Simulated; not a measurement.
Consider the ligand exchange at the Si–O bond: `CO[SiH](O)S` + HCl → `CO[SiH](S)Cl` + H₂O.

Computed with an electronic-structure code on PBE0-D4/def2-TZVP structures; ΔE is electronic, products minus reactants. CCSD(T)/CBS is the MP2 limit (def2-TZVPP, def2-QZVPP) plus CCSD(T) − MP2 in def2-TZVPP, frozen cores. This one scheme is used for every species. Functionals use def2-TZVPP. B3LYP here is the variant with VWN-RPA as its local correlation; programs differ in this. One conformer a species, not always the lowest.

| level | ΔE (kJ/mol) |
| --- | --- |
| r2SCAN-D4 | 5.6 |
| B3LYP-D4 | 6.8 |
| r2SCAN | 6.1 |
| B3LYP | 10.4 |

(1) What does CCSD(T)/CBS give? (Estimate.)

Largest T1 diagnostic among the species: 0.011.

Answers

(1) Computed: +3.8 kJ/mol. The listed levels differ from it by 1.8, 3.0, 2.3, 6.6 kJ/mol.

In def2-TZVPP, CCSD(T) changes the Hartree–Fock value by −6.2 kJ/mol (the triples alone add −1.8 kJ/mol) and MP2 changes it by −11.3 kJ/mol. The D4 term adds −3.6 kJ/mol with B3LYP and −1.9 kJ/mol with PBE0; it sums over pairs of atoms, weighted by their polarisabilities, and B3LYP, whose exchange is more repulsive, gets the larger term.

CCSD(T)/CBS has its own doubt, a few kJ/mol and more with outer-core shells, so smaller differences from it don't rank the levels.

Wall times of runs on species here (2 to 11 atoms): CCSD(T)/def2-QZVPP single point (2 runs), 0.95 to 1.4 s each on 2 threads; PBE0-D4/def2-TZVP relaxation (4 runs), 0.65 s to 2.1 min each on 2 to 4 threads, plus one NVIDIA H100 GPU for one of the runs. They ran on AMD EPYC 7R13 or Arm Neoverse V1 (where recorded). Some hosts and some GPUs were shared, so the times are rough. The program was a development build.
